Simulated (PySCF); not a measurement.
C₃H₉B (SMILES CBCC), singlet, at a GFN2-xTB geometry. Base run: PySCF with DF-R2SCAN/pcseg-0.

PySCF was given this input:
```python
from pyscf import gto, scf, dft

mol = gto.M(
    atom='''
B    -0.08209961   -0.15823689    0.78540750
H    -0.48443323   -1.19734842    1.15262329
C     0.33620304    0.91704202    1.85354451
H     0.66932654    1.86432026    1.43628222
H     1.14038190    0.53044871    2.47980215
H    -0.48711605    1.12402126    2.53675262
C     0.03794824    0.16463949   -0.75224238
C    -0.31742542   -0.96640689   -1.71889264
H     1.05329594    0.51037458   -0.97305395
H    -0.59977505    1.02758980   -0.97434999
H    -1.34368346   -1.29174999   -1.56457486
H     0.33551107   -1.82168197   -1.56021411
H    -0.21336475   -0.64643749   -2.75476176
''',
    basis='pcseg-0',
    verbose=4,
    max_memory=1800,
)

mf = dft.RKS(mol)
mf.xc = 'r2scan'
mf = mf.density_fit(auxbasis='def2-universal-jkfit')
mf.kernel()
```

The job was repeated with other settings on one machine. Differences are taken from the largest basis of the pcseg family in the series, which isn't the basis-set limit (pcseg-2: -144.532426 Eh). The cheapest run took roughly 8 core-seconds.

```csv
setting,basis functions,"cost, times the cheapest (rough)"
pcseg-0,54,1
pcseg-1,101,2
pcseg-2,246,7
```

Question: Which is the cheapest setting that keeps the total energy within 200 mEh of the reference?

Answer: pcseg-1, at about 2 times the cheapest cost and 30 % of the reference's; it differs by 86.55 mEh.
```tsv
setting	difference in total energy (mEh)
pcseg-0	429.72
pcseg-1	86.55
pcseg-2	reference
```

Times come from a shared machine, hold the start-up and are rough. Total energies converge more slowly with the basis than energy differences do.
